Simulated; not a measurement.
Sg3+, configuration [Rn] 5f14 6d3. All-electron calculation, scalar-relativistic Kohn-Sham, LB94 model potential, spin-polarised, spherical densities, finite nucleus; open shells are filled with parallel spins first (spin-orbit coupling, left out, can overturn this in heavy ions); Fermi nuclear charge, rms radius 5.97 fm (estimated from 0.836 A^(1/3) + 0.57 fm). Program: a radial shooting solver on a logarithmic mesh with Libxc functionals.

Unscreened Slater integrals over Kohn-Sham orbitals (eV). They are taken over the spin-up orbitals.

integral    value
F0(6d,6d)  12.630
F2(6d,6d)  6.8150
F4(6d,6d)  4.5763
F0(6d,5f)  15.667
F2(6d,5f)  4.7098
F4(6d,5f)  2.3665
G1(6d,5f)  1.9069
G3(6d,5f)  1.6013
G5(6d,5f)  1.2579
F0(6d,6p)  14.513
F2(6d,6p)  7.0619
G1(6d,6p)  7.8206
G3(6d,6p)  4.9230
F0(6d,6s)  15.242
G2(6d,6s)  3.5755
F0(5f,5f)  28.798
F2(5f,5f)  14.520
F4(5f,5f)  9.5937
F6(5f,5f)  7.0919
F0(5f,6p)  21.081
F2(5f,6p)  8.7229
G2(5f,6p)  4.7646
G4(5f,6p)  3.6700
F0(5f,6s)  24.892
G3(5f,6s)  7.0604
F0(6p,6p)  18.117
F2(6p,6p)  9.9190
F0(6p,6s)  19.942
G1(6p,6s)  11.852
F0(6s,6s)  22.799

Derived for the open shells (J is the average intra-shell exchange parameter used in DFT+U). 6d: Racah B = F2/49 - 5 F4/441 = 0.08720 eV, C = 35 F4/441 = 0.3632 eV, C/B = 4.17, F4/F2 = 0.672, J = (F2 + F4)/14 = 0.8137 eV.

Timing: the run behind this needed 0.45 s of wall time on one thread (processor not recorded).
